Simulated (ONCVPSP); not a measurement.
## Building the ONCV potential for phosphorus (PW91, fully relativistic).

ONCVPSP 4.0.1 input, shortened (lines: element, Z, core and valence counts, functional; n l f; lmax; l rc ep ncon nbas qcut; lloc lpopt rc5 dvloc0; l nproj debl; icmod fcfact rcfact), PW91, fully relativistic:

```
  P 15.00    1    3  -109134      upf
    1    0    2.00
    2    0    2.00
    2    1    6.00
    3    0    2.00
    1
    0    0.95    0.00    4    8   16.50
    1    0.55    0.00    3    7   26.50
    4    5    0.50    2.00
    0    2    3.40
    1    2    3.90
    4    0.70    0.00
```

Open shells are filled in proportion to 2j + 1.

In the p channel the program set the typed energies aside and used -5.987, 0.250 Ha (j = l + 1/2; the other j can differ).

Calculated quality:

- Cutoffs needed: 246 Ha and 282 Ha (the cutoffs (Ha) at which the residual kinetic energy of the hardest occupied pseudo-wave falls to 1 and 0.1 mHa per electron)
- Ghost test: no bound ghost flagged; no localised positive-energy state flagged
- Largest excitation error: -1.7 meV (all-electron minus pseudo) for 2s2 2p6 3s1, out of 4 test configurations
- rms error of d²Exc/dni dnj: 15.95 mHa without and 2.12 mHa with the model core

Generation and tests took about 8.1 s on one core of a shared server CPU.
